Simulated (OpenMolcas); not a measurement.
## Multiconfigurational calculation on Ac III

Input:

```
&GATEWAY
Coord
1

Ac 0.0 0.0 0.0
Basis=ANO-RCC-VTZP
Group=XYZ
NoMove
AngMom=0.0 0.0 0.0
AMFI
&SEWARD
* reference wave functions (RASSCF and RASSI steps not shown): 7 electrons in 8 orbitals (RAS1 6p, at most 2 holes; RAS2 6d)
>>> COPY JOB001 $Project.JobIph
&CASPT2
Multistate=5 1 2 3 4 5
Frozen=20 19
IPEA=0.25
Imaginary=0.1
MaxIter=60
WThr=0.0 0.3 0.05
PrWF=0.5
NoMix
```

Launched by
```bash
OMP_NUM_THREADS=1 MOLCAS_MEM=1689 MOLCAS_PROJECT=a pymolcas a.inp > a.log  # once for each step of the input, in one work folder
```

Output, cut to the results:

```
--- CASPT2 ---
Orbital specifications:
      -----------------------

      Symmetry species                           1   2
                                                ag  au
      Frozen orbitals                           20  19
      Inactive orbitals                          1   0
      Active orbitals                            5   3
      Secondary orbitals                        31  41
      Deleted orbitals                           0   0
      Number of basis functions                 57  63
Type of calculation                        MS-CASPT2
      Fock operator                              state-specific
      IPEA shift                                 0.25
      Real shift                                 0.00
      Imaginary shift                            0.10
      The input orbitals will be transformed to quasi-canonical
Reference energy:      -25677.2890181565
      E2 (Non-variational):      -0.1539046386
      Shift correction:          -0.0002705750
      E2 (Variational):          -0.1541752136
      Total energy:          -25677.4431933702
      Residual norm:              0.0000004973
      Reference weight:           0.95234
      Contributions to the CASPT2 correlation energy
      Active & Virtual Only:         -0.1094325861
      One Inactive Excited:          -0.0392547479
      Two Inactive Excited:          -0.0052173045
Reference energy:      -25677.2890181565
      E2 (Non-variational):      -0.1539046388
      Shift correction:          -0.0002705750
      E2 (Variational):          -0.1541752138
      Total energy:          -25677.4431933703
      Residual norm:              0.0000004973
      Reference weight:           0.95234
      Contributions to the CASPT2 correlation energy
      Active & Virtual Only:         -0.1094325870
      One Inactive Excited:          -0.0392547472
      Two Inactive Excited:          -0.0052173046
::    CASPT2 Root  1     Total energy: -25677.44319337
::    CASPT2 Root  2     Total energy: -25677.44319337
::    CASPT2 Root  3     Total energy: -25677.44319329
::    CASPT2 Root  4     Total energy: -25677.44319337
::    CASPT2 Root  5     Total energy: -25677.44315207
::    MS-CASPT2 Root  1     Total energy: -25677.44319708
::    MS-CASPT2 Root  2     Total energy: -25677.44319367
::    MS-CASPT2 Root  3     Total energy: -25677.44319340
::    MS-CASPT2 Root  4     Total energy: -25677.44318941
::    MS-CASPT2 Root  5     Total energy: -25677.44315190
```

Levels above the lowest, from the spin-orbit matrix with the single-state CASPT2 energies, averaged by term, on its diagonal:

| Configuration | Term | J | E (cm⁻¹) | g | Term weight % |
| --- | --- | --- | --- | --- | --- |
| 6d | ²D | 3/2 | 0.0 | 0.800 | 100 |
| 6d | ²D | 5/2 | 4449 | 1.200 | 100 |

The free ion's ground configuration, as NIST lists it, lies outside this active space, so the lowest level here need not be the ground level. Active for correlation alone: 6p; no level in the range computed is led by a configuration that opens it, so any true level of that kind is missing. Only configurations of the active space appear. The first state left out of the spin-orbit step lies near 330000 cm-1 above the lowest spin-free state of the reference (among the parities and spins computed), and the list stops at four fifths of that energy or lower.

The term weight is that of the spin-free term in the level, not the purity of its configuration.

The run behind this took 7.7 s of wall time on one thread (processor not recorded).
